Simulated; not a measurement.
Match the barriers

Saddle point of CH6AlFS, singlet (CH₄AlFS ([CH3][Al]([F])[SH]) + H₂ → CH₄AlF ([CH3][AlH][F]) + H₂S (still joined by a long Al–S bond); bonds formed: Al1–H6, S2–H5; bonds broken: H5–H6; bonds weakened to dative contacts: Al1–S2), PBE0-D4/def2-TZVP structure:

Al1  (0.046, -0.037, 0.541)
S2  (1.734, 1.159, -0.695)
C3  (-1.543, -0.389, -0.505)
F4  (0.045, 0.604, 2.069)
H5  (1.764, -0.320, -0.151)
H6  (1.261, -1.222, 0.440)
H7  (2.298, 1.577, 0.453)
H8  (-2.126, 0.527, -0.644)
H9  (-1.290, -0.779, -1.495)
H10  (-2.189, -1.122, -0.013)
(Å)

Basis: def2-TZVPP, with def2-QZVPP for the basis limit; cores frozen in the correlated methods. Extrapolation: Hartree–Fock as exp(−7.88 √X), correlation as X^−2.97. Four methods, as single points on the PBE0-D4 structures, gave these electronic barriers from the start structure: 64.1, 95.3, 122.5, 155.7 kJ/mol.

Question: The methods were, in alphabetical order, BHLYP-D4, HF, r2SCAN-D4, SPW92. Which gave which? (Judge from chemistry; the calculation decides.)

Answer: By the calculation: SPW92 64.1; r2SCAN-D4 95.3; BHLYP-D4 122.5; HF 155.7 kJ/mol. For comparison, CCSD(T) at an estimated basis limit (MP2 extrapolated from triple and quadruple zeta, plus CCSD(T) − MP2 in triple zeta) gives 120.2 kJ/mol.

T1 diagnostic: at most 0.012.

Labels in which every atom is bracketed show which atoms are joined, not bond orders.

For scale, one of the runs: CCSD(T)/def2-TZVPP, 230 basis functions, launched by `dft run in.yaml --threads 4 --pin off --events-out ev --progress --plain --max-ram 9574MiB`. Time: 70 s of wall clock on 4 CPU threads of an Arm Neoverse V2; the host was shared. Peak host memory: 3.8 GiB.
